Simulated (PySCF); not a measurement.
## Electron correlation in Re(2+) (rhenium, charge +2)

[Xe] 4f14 5d4 6s1, high-spin 6D determinant (an excited configuration). Calculation: PySCF 2.14, in def2-TZVPPD with the def2 core potential (60 electrons) (6s5p3d2f1g, 59 functions); scalar relativity through the core potential. Frozen: 5s2 5p6; 5 electrons correlated.

```json
{"level": "CCSD", "correlation energy (mhartree)": "-54.59"}
{"level": "(T)", "correlation energy (mhartree)": "-0.73"}
{"level": "CCSD(T)", "correlation energy (mhartree)": "-55.32"}
```

Diagnostics: T1 = 0.0026, D1 = 0.0074, largest double amplitude 0.023.

Spin-orbit coupling, absent here, splits the open shell strongly.

Cost of the coupled-cluster step: roughly 2 core-seconds, for 5 correlated electrons.
